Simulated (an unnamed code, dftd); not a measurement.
Reaction: CHNO (isocyanic acid, SMILES O=C=N) → CHNO+ (parent SMILES C(=O)=N, doublet) + e-
Each species at its own B3LYP-D3(BJ)/def2-TZVP minimum (unnamed code).

Property: adiabatic ionisation energy (0 K, harmonic B3LYP-D3(BJ) zero-point energies), in eV. Open shells are spin-unrestricted; no spin-orbit coupling. Correlated methods leave the cores frozen. Rows without X2C or -DK are non-relativistic. CBS(X,Y): correlation extrapolated as X^-3, Hartree-Fock from the larger set (Q,5: extrapolated as (X+1)exp(-9√X)). A bracket is a step between two methods taken in the basis named. The functionals are non-relativistic, so their misses hold any scalar relativity. Double hybrids freeze cores in their MP2 part. '+ core + X2C': CCSD(T) terms for core correlation (cc-pwCVTZ) and scalar relativity (cc-pVTZ-DK). The UHF reference of CHNO+ (parent SMILES N=C=O, doublet) is spin-contaminated (<S^2> up to 0.13 over the pure value in the sets run). The spin of CHNO+ (parent SMILES N=C=O, doublet) was assumed, and the state is the lowest solution found for it.

Compared with CCSD(T)/CBS(cc-pVQZ,cc-pV5Z) + [CCSDT(Q) - CCSD(T)]/cc-pVTZ + core + X2C (unnamed code): 11.60 eV.

Costs are rough ratios of core time, to one figure, on one kind of shared machine, summed over the single points of the molecules; atoms, geometries and frequencies are left out. The first row took roughly 7 core seconds; short runs hold start-up time.

```
level                               program  cost relative to the first row  difference (eV)
---------------------------  --------------  ------------------------------  ---------------
CCSD(T)/cc-pVDZ                     unnamed                               1            -0.66
r2SCAN/def2-TZVPD                   unnamed                               1            -0.19
CAM-B3LYP-D3(BJ)/def2-TZVPD  unnamed + dftd3                               2             0.01
B2PLYP/def2-TZVPD                   unnamed                               2            -0.05
wB97X-V/def2-TZVPD                  unnamed                               3            -0.08
wB97M-V/def2-TZVPD                  unnamed                               3            -0.09
CCSD(T)/cc-pVTZ                     unnamed                               4            -0.22
```

The dearest row costs roughly 4 times the first. Costs within a factor of two don't rank. The table holds for this case alone.
